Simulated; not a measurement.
Species: the oxygen ion O3+. Configuration: [He] 2s2 2p1 (the NIST ground configuration).

Calculated with a radial shooting solver on a logarithmic mesh with Libxc functionals: Dirac Kohn-Sham, HCTH/407, spin-unpolarised, spherical densities, point nucleus; open shells are shared between the two j in proportion to 2j + 1.

Energy parts (hartree):
| part | energy |
|---|---|
| total | -71.20018 |
| kinetic | 71.09591 |
| electron-nucleus | -157.29751 |
| Hartree | 21.68252 |
| exchange-correlation | -6.68109 |

Orbitals (lengths in bohr, moments of r in powers of bohr; <r^-3> diverges for s and p1/2):
| orbital | occ. | eigenvalue (hartree) | <r^-3> | <r^4> | <r> | <r^2> |
|---|---|---|---|---|---|---|
| 1s1/2 | 2 | -21.57555 | - | 0.007427 | 0.1988 | 0.05332 |
| 2s1/2 | 2 | -2.93986 | - | 2.203 | 0.9754 | 1.122 |
| 2p1/2 | 0.333333 | -2.39429 | - | 2.201 | 0.9215 | 1.043 |
| 2p3/2 | 0.666667 | -2.39203 | 8.307 | 2.208 | 0.9224 | 1.045 |

The highest occupied level is 2p3/2 at -65.090 eV. Summed over all electrons, <r^2> = 3.395 bohr^2, which gives a Langevin (diamagnetic) susceptibility term of -2.69 x 10^-6 cm^3/mol.

Time and hardware: the run behind this took 0.07 s of wall time on one thread (processor not recorded).
